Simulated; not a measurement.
The numbers below are computed, except where a source is named.
Fr60+, 27 electrons, occupied as [Ar] 3d9.

Code: a radial shooting solver on a logarithmic mesh with Libxc functionals. Model: scalar-relativistic Kohn-Sham, exchange-only LDA, spin-polarised, spherical densities, point nucleus; open shells are filled with parallel spins first (spin-orbit coupling, left out, can overturn this in heavy ions).

Energy parts (Ry):
part                   energy
total             -42159.8917
kinetic            49385.6156
electron-nucleus  -97395.4392
Hartree             6384.9385
exchange            -535.0067

Orbitals (lengths in bohr, moments of r in powers of bohr; r(90%) holds 90 % of the orbital's charge):
| orbital | occ. | eigenvalue (Ry) | <r^2> | r(90%) |
|---|---|---|---|---|
| 1s up | 1 | -7727.654 | 0.0003053 | 0.0272 |
| 1s down | 1 | -7727.641 | 0.0003053 | 0.0272 |
| 2s up | 1 | -1635.679 | 0.004571 | 0.0966 |
| 2s down | 1 | -1635.302 | 0.004570 | 0.0966 |
| 2p up | 3 | -1425.459 | 0.003975 | 0.0931 |
| 2p down | 3 | -1425.135 | 0.003973 | 0.0930 |
| 3s up | 1 | -591.3993 | 0.02803 | 0.229 |
| 3s down | 1 | -590.9608 | 0.02804 | 0.229 |
| 3p up | 3 | -531.4056 | 0.02902 | 0.236 |
| 3p down | 3 | -530.9767 | 0.02903 | 0.236 |
| 3d up | 5 | -478.6451 | 0.02354 | 0.219 |
| 3d down | 4 | -478.1246 | 0.02356 | 0.219 |

The highest occupied level is 3d down at -6505.2 eV. Summed over all electrons, <r^2> = 0.4758 bohr^2, which gives a Langevin (diamagnetic) susceptibility term of -0.377 x 10^-6 cm^3/mol. Spin moment in Bohr magnetons: 1.

The calculation behind this took 0.15 s of wall time on one thread (processor not recorded).
